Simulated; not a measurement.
The numbers below are computed, except where a source is named.
Ra V, configuration [Hg] 6p4 (the NIST ground configuration).

Level of theory: Dirac Kohn-Sham, relativistic LDA (MacDonald-Vosko exchange, VWN5 correlation), spin-unpolarised, spherical densities, finite nucleus; open shells fill j = l - 1/2 first; Fermi nuclear charge, rms radius 5.7211 fm (a radial shooting solver on a logarithmic mesh with Libxc functionals).

Energy parts (eV):
| part | energy |
|---|---|
| total | -679342.14 |
| kinetic | 809174.56 |
| electron-nucleus | -1732028.36 |
| Hartree | 253566.51 |
| exchange-correlation | -10054.85 |

Orbitals (lengths in bohr, moments of r in powers of bohr; r(90%) holds 90 % of the orbital's charge):
orbital  occ.  eigenvalue (eV)  r(90%)       <r^4>      <r^2>   <1/r>
1s1/2       2        -103145.9  0.0270   2.523e-07  0.0002994   112.8
2s1/2       2        -18988.77  0.0958  0.00003495   0.004438   28.26
2p1/2       2        -18308.31  0.0832  0.00002021   0.003083   28.22
2p3/2       4        -15279.52  0.0960  0.00003547   0.004251   21.58
3s1/2       2        -4740.806   0.233    0.001246    0.02866   10.34
3p1/2       2        -4427.386   0.224    0.001063    0.02583   10.25
3p3/2       4        -3737.106   0.248    0.001603    0.03201   8.500
3d3/2       4        -3225.810   0.223    0.001025    0.02413   8.410
3d5/2       6        -3081.706   0.230    0.001156    0.02579   8.039
4s1/2       2        -1190.167   0.495     0.02600     0.1345   4.425
4p1/2       2        -1050.084   0.499     0.02674     0.1348   4.319
4p3/2       4        -873.9623   0.549     0.03923     0.1637   3.710
4d3/2       4        -646.3173   0.562     0.04243     0.1652   3.529
4d5/2       6        -613.3970   0.577     0.04733     0.1747   3.398
4f5/2       6        -313.9420   0.602     0.05610     0.1748   3.112
4f7/2       8        -305.7172   0.610     0.05927     0.1798   3.063
5s1/2       2        -277.0188    1.04      0.5119     0.6020   1.927
5p1/2       2        -224.5608    1.10      0.6351     0.6640   1.814
5p3/2       4        -185.5301    1.21      0.9487     0.8110   1.591
5d3/2       4        -108.9111    1.43       1.798      1.083   1.358
5d5/2       6        -103.3061    1.47       2.033      1.151   1.310
6s1/2       2         -69.5848    2.30       12.32      2.954  0.8098
6p1/2       2         -54.7512    2.58       19.07      3.650  0.7219
6p3/2       2         -48.0492    2.84       28.05      4.442  0.6437

The highest occupied level is 6p3/2 at -48.049 eV. The density falls to 0.001 e/bohr^3 at r = 3.53 bohr. Summed over all electrons, <r^2> = 45.01 bohr^2, which gives a Langevin (diamagnetic) susceptibility term of -35.7 x 10^-6 cm^3/mol. The electron density at the nucleus is 4.359e+06 e/bohr^3.

Run time: the calculation behind this took 0.22 s of wall time on one thread (processor not recorded).
